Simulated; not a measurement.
Rg1.5+, 109.5 electrons, occupied as [Rn] 5f14 7s(up 0.5, down 0.5) 6d(up 4.5, down 4) (fractional occupations, a model configuration). All-electron calculation, scalar-relativistic Kohn-Sham, LDA (Slater exchange, Perdew-Wang correlation), spin-polarised, spherical densities, finite nucleus; Fermi nuclear charge, rms radius 6.05 fm (estimated from 0.836 A^(1/3) + 0.57 fm). Program: a radial shooting solver on a logarithmic mesh with Libxc functionals.

Radial electron density D(r) = 4 pi r^2 rho(r):

| r (bohr) | D(r) (e/bohr) | spin D(r) |
|---|---|---|
| 0.000616 | 38.99 | -0.00000959 |
| 0.0008349 | 53.70 | -0.0000130 |
| 0.001141 | 72.91 | -0.0000173 |
| 0.001546 | 95.51 | -0.0000221 |
| 0.002112 | 121.4 | -0.0000272 |
| 0.002862 | 146.4 | -0.0000321 |
| 0.00391 | 166.5 | -0.0000372 |
| 0.005299 | 174.6 | -0.0000444 |
| 0.007239 | 167.9 | -0.0000595 |
| 0.009811 | 152.6 | -0.0000816 |
| 0.0134 | 146.9 | -0.0000531 |
| 0.01817 | 170.7 | 0.000307 |
| 0.02482 | 215.3 | 0.00193 |
| 0.0339 | 230.4 | 0.00662 |
| 0.04595 | 197.4 | 0.0151 |
| 0.06277 | 188.6 | 0.0224 |
| 0.08508 | 227.8 | 0.0147 |
| 0.1162 | 200.8 | -0.00168 |
| 0.1575 | 156.3 | 0.0161 |
| 0.2152 | 179.3 | 0.0372 |
| 0.2916 | 124.8 | 0.00135 |
| 0.3984 | 71.97 | 0.0480 |
| 0.54 | 72.68 | 0.0692 |
| 0.7377 | 46.46 | -0.00755 |
| 0.9998 | 25.92 | 0.178 |
| 1.366 | 14.61 | 0.387 |
| 1.866 | 6.729 | 0.285 |
| 2.529 | 2.372 | 0.101 |
| 3.455 | 0.4748 | 0.0152 |
| 4.682 | 0.04279 | 0.000770 |
| 6.397 | 0.001094 | 0.00000189 |

D(r) has 5 maxima, at r = 0.00538, 0.0315, 0.0914, 0.215, 0.498 bohr, and minima at 0.0125, 0.0561, 0.156, 0.415 bohr, inside which lie 1.78, 10.53, 30.22, 62.98 electrons.

Cost: the calculation behind this took 0.32 s (wall time) on one thread (processor not recorded).
